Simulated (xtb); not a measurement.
xtb input:

```bash
xtb mol.xyz --gfn 2 --sp --chrg -1 --uhf 0
```
mol.xyz:
```
3

O     -1.26833340    -0.54710562     0.00824721
S     -0.14922914     0.49793037     0.02004487
F      1.39270370    -0.39889344    -0.04296616
```

Q: What final total energy does it print?

A: -12.24757 Eh (GFN2-xTB).
